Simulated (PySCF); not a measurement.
Here is a job for PySCF.
```python
from pyscf import gto, scf, mp

mol = gto.M(
    atom='''
C    -0.634119    0.245346    0.097239
O     0.590776   -0.335222   -0.063726
H    -1.457005   -0.424712   -0.044856
H    -0.748046    1.304954   -0.034532
H     1.283558    0.329461    0.005765
''',
    basis='6-311g**',
    charge=0,
    spin=1,
    verbose=4,
)

mf = scf.UHF(mol)
mf.kernel()

pt = mp.MP2(mf, frozen=2)
pt.kernel()
print('E(MP2) = %.10f' % pt.e_tot)
```

Problem. Estimate the SCF-reference dipole moment that MP2/6-311G** (PySCF) returns for this input.

Solution. 1.71 D

Problem. Estimate the SCF-reference Mulliken (on the basis functions themselves) charges in atom order that MP2/6-311G** returns for this input.

Solution. C1 -0.05, O2 -0.41, H3 0.11, H4 0.09, H5 0.26

These values belong to the state on which the SCF converged, which isn't shown to be the lowest.
